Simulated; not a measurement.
Values are calculated unless marked as measured or tabulated.
Neutral moscovium, configuration [Rn] 5f14 6d10 7s2 7p3 (a chosen configuration; the ground configuration is not known). Code: a radial shooting solver on a logarithmic mesh with Libxc functionals. Model: Dirac Kohn-Sham, relativistic LDA (MacDonald-Vosko exchange, VWN5 correlation), spin-unpolarised, spherical densities, finite nucleus; open shells are shared between the two j in proportion to 2j + 1; Fermi nuclear charge, rms radius 6.1 fm.

Normalised radial functions P(r) = r R(r) (large component), r in bohr:

| r | 7p1/2 |
|---|---|
| 0.002216 | 0.0328 |
| 0.0026 | 0.0368 |
| 0.003051 | 0.0413 |
| 0.003609 | 0.0466 |
| 0.004236 | 0.0523 |
| 0.004971 | 0.0584 |
| 0.00588 | 0.0654 |
| 0.0069 | 0.0722 |
| 0.008097 | 0.0791 |
| 0.009502 | 0.0854 |
| 0.01124 | 0.0908 |
| 0.01319 | 0.0937 |
| 0.01548 | 0.0932 |
| 0.01831 | 0.0874 |
| 0.02149 | 0.0754 |
| 0.02522 | 0.0557 |
| 0.02959 | 0.0278 |
| 0.03501 | -0.0093 |
| 0.04108 | -0.0492 |
| 0.04821 | -0.0877 |
| 0.05703 | -0.1175 |
| 0.06692 | -0.1259 |
| 0.07853 | -0.1060 |
| 0.09216 | -0.0550 |
| 0.109 | 0.0247 |
| 0.1279 | 0.1055 |
| 0.1501 | 0.1617 |
| 0.1776 | 0.1629 |
| 0.2084 | 0.0944 |
| 0.2446 | -0.0272 |
| 0.287 | -0.1567 |
| 0.3395 | -0.2341 |
| 0.3984 | -0.2027 |
| 0.4676 | -0.0649 |
| 0.5531 | 0.1387 |
| 0.6491 | 0.3016 |
| 0.7617 | 0.3562 |
| 0.8939 | 0.2689 |
| 1.057 | 0.0481 |
| 1.241 | -0.2203 |
| 1.456 | -0.4708 |
| 1.723 | -0.6534 |
| 2.021 | -0.7250 |
| 2.372 | -0.7019 |
| 2.784 | -0.6091 |
| 3.293 | -0.4724 |
| 3.864 | -0.3362 |
| 4.535 | -0.2166 |
| 5.364 | -0.1212 |
| 6.295 | -0.0614 |
| 7.387 | -0.0269 |
| 8.669 | -0.0100 |
| 10.26 | -0.0029 |
| 12.03 | -0.0007 |

7p1/2: eigenvalue -8.681 eV, 5 radial nodes at r = 0.0336, 0.104, 0.237, 0.494, 1.09 bohr, <r> = 2.51 bohr, 90 % of the charge inside 3.73 bohr.

Run time: the calculation behind this needed 0.38 s of wall time on one thread (processor not recorded).
